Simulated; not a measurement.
Gas-phase electronic energies from the program, PBE0-D4/def2-TZVP geometries. CBS: MP2 limit from def2 TZ/QZ plus the TZ coupled-cluster correction, frozen cores. This one scheme is used for every species. DFT in def2-TZVPP. HSE06 is defined as in plane-wave codes.

Reaction (silylene formation by 1,1-elimination): `COC#C[SiH3]` → `C#COC` + `[SiH2]`

| level | ΔE (kcal/mol) | difference from CCSD(T)/CBS |
| --- | --- | --- |
| LDA (SPW92) | 73.9 | 6.5 |
| PBE-D4 | 68.3 | 0.9 |
| r2SCAN-D4 | 73.2 | 5.8 |
| B97M-V | 67.7 | 0.3 |
| PBE0-D4 | 70.1 | 2.7 |
| r2SCANh-D4 | 73.1 | 5.7 |
| HSE06-D4 | 70.1 | 2.7 |
| BHLYP-D4 | 68.8 | 1.4 |
| CAM-B3LYP-D4 | 68.0 | 0.6 |
| B2PLYP | 67.1 | -0.3 |
| PBE | 66.9 | -0.5 |
| PBE0 | 68.9 | 1.5 |
| r2SCAN0 | 72.6 | 5.2 |
| HSE06 | 69.0 | 1.6 |
| LC-ωPBE | 70.8 | 3.4 |
| CCSD/def2-TZVPP | 64.8 | -2.6 |
| CCSD(T)/CBS | 67.4 | 0 |

Largest T1 diagnostic among the species: 0.014.

At CCSD(T), def2-SVP lies −3.8 kcal/mol from the extrapolated value and def2-TZVPP −1.4 kcal/mol. Leaving LDA and LC-ωPBE aside and taking each functional with its dispersion term where it has one, the values, not all of them listed here, spread over 8.9 kcal/mol, from BLYP-D4 to r2SCAN-D4. LDA lies +7.0 kcal/mol from PBE without D4. From BLYP to BHLYP (50 % exact exchange), in def2-TZVPP and without D4, ΔE moves by +5.5 kcal/mol.

CCSD(T)/CBS has its own doubt, a few kJ/mol and more with outer-core shells, so smaller differences from it don't rank the levels.

Wall times of runs on species here (3 to 11 atoms): PBE-D4/def2-TZVPP single point (3 runs), 0.3 to 5.5 s each; CAM-B3LYP-D4/def2-TZVPP single point (3 runs), 0.3 to 7 s each; CCSD(T)/def2-SVP single point (3 runs), 0.15 to 6.5 s each; CCSD(T)/def2-TZVPP single point (3 runs), 0.35 s to 2.1 min each. They ran on 2 to 4 threads of Arm Neoverse V2 (where recorded). Some hosts were shared, so the times are rough. The program was a development build.
